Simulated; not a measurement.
Isoelectronic series with 78 electrons, each ion in its NIST ground configuration. Calculated with a radial shooting solver on a logarithmic mesh with Libxc functionals: scalar-relativistic Kohn-Sham, r2SCAN, spin-unpolarised, spherical densities, finite nucleus; meta-GGA in the generalised Kohn-Sham scheme; Fermi nuclear charge, rms radius of each element as measured or else 0.836 A^(1/3) + 0.57 fm. Total energies (hartree) and orbital eigenvalues (eV):

| ion | configuration | E (hartree) | 5d | 5p |
|---|---|---|---|---|
| Pb4+ | [Xe] 4f14 5d10 | -20875.0320 | -62.1478 | -129.1545 |
| Bi5+ | [Xe] 4f14 5d10 | -21521.3791 | -81.2411 | -152.6461 |
| Po6+ | [Xe] 4f14 5d10 | -22180.1088 | -101.8696 | -177.7495 |
| At7+ | [Xe] 4f14 5d10 | -22851.5284 | -123.9579 | -204.3859 |
| Rn8+ | [Xe] 4f14 5d10 | -23535.2166 | -147.4511 | -232.4998 |
| Fr9+ | [Xe] 4f14 5d10 | -24232.0709 | -172.3069 | -262.0498 |
| Ra10+ | [Xe] 4f14 5d10 | -24941.8377 | -198.4928 | -293.0055 |
| Ac11+ | [Xe] 4f14 5d10 | -25664.9826 | -225.9825 | -325.3431 |
| Th12+ | [Xe] 4f14 5d10 | -26400.8606 | -254.7555 | -359.0455 |
| Pa13+ | [Xe] 4f14 5d10 | -27150.9305 | -284.7935 | -394.0970 |
| U14+ | [Xe] 4f14 5d10 | -27913.6582 | -316.0836 | -430.4888 |
| Np15+ | [Xe] 4f14 5d10 | -28691.4003 | -348.6117 | -468.2096 |
| Pu16+ | [Xe] 4f14 5d10 | -29481.8879 | -382.3701 | -507.2563 |
| Am17+ | [Xe] 4f14 5d10 | -30287.2887 | -417.3483 | -547.6212 |
| Cm18+ | [Xe] 4f14 5d10 | -31107.7738 | -453.5389 | -589.3008 |
| Bk19+ | [Xe] 4f14 5d10 | -31942.4293 | -490.9368 | -632.2945 |
| Cf20+ | [Xe] 4f14 5d10 | -32791.7973 | -529.5363 | -676.6002 |
| Es21+ | [Xe] 4f14 5d10 | -33656.4809 | -569.3324 | -722.2170 |
| Fm22+ | [Xe] 4f14 5d10 | -34536.3339 | -610.3216 | -769.1456 |
| Md23+ | [Xe] 4f14 5d10 | -35432.1200 | -652.5000 | -817.3861 |
| No24+ | [Xe] 4f14 5d10 | -36343.8906 | -695.8650 | -866.9401 |
| Lr25+ | [Xe] 4f14 5d10 | -37271.4391 | -740.4147 | -917.8105 |

Timing: 22 timed runs behind this needed 0.11 to 0.12 s of wall time each (median 0.11 s), on one thread (processor not recorded).
